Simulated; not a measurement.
The thallium ion Tl+, 80 electrons, occupied as [Hg].

Calculated with a radial shooting solver on a logarithmic mesh with Libxc functionals: Dirac Kohn-Sham, PBE, spin-unpolarised, spherical densities, point nucleus.

Energy parts (hartree):
total: -20288.6656
kinetic: 23520.4450
electron-nucleus: -51257.8926
Hartree: 7830.5446
exchange-correlation: -381.7626

Orbitals (lengths in bohr, moments of r in powers of bohr):
orbital,occ.,eigenvalue (hartree),<r^4>,small-component weight
1s1/2,2,-3141.985,3.754e-07,9.53e-02
2s1/2,2,-559.1545,0.00005410,2.19e-02
2p1/2,2,-536.6483,0.00003200,2.20e-02
2p3/2,4,-460.7237,0.00005094,1.94e-02
3s1/2,2,-133.6516,0.001958,7.36e-03
3p1/2,2,-123.5251,0.001701,7.30e-03
3p3/2,4,-106.6453,0.002394,6.55e-03
3d3/2,4,-89.98022,0.001576,6.44e-03
3d5/2,6,-86.37642,0.001745,6.24e-03
4s1/2,2,-30.03662,0.04327,2.52e-03
4p1/2,2,-25.67711,0.04586,2.42e-03
4p3/2,4,-21.57343,0.06371,2.13e-03
4d3/2,4,-14.47137,0.07444,1.93e-03
4d5/2,6,-13.70596,0.08214,1.86e-03
5s1/2,2,-5.06890,1.080,6.62e-04
4f5/2,6,-4.53927,0.1337,1.49e-03
4f7/2,8,-4.37028,0.1415,1.46e-03
5p1/2,2,-3.60775,1.498,5.74e-04
5p3/2,4,-2.86515,2.219,4.83e-04
5d3/2,4,-0.88536,8.179,2.89e-04
5d5/2,6,-0.80425,9.739,2.68e-04
6s1/2,2,-0.59942,64.87,9.09e-05

The highest occupied level is 6s1/2 at -16.311 eV. For comparison, the ionisation energy in NIST's Atomic Spectra Database is 20.428 eV (measured). In exact Kohn-Sham theory the highest level is minus the ionisation energy, but local and semilocal functionals leave it too shallow, through self-interaction and a potential that decays too fast; potentials with the right tail come closer.

Time and hardware: the run behind this took 0.2 s of wall time on one thread (processor not recorded).
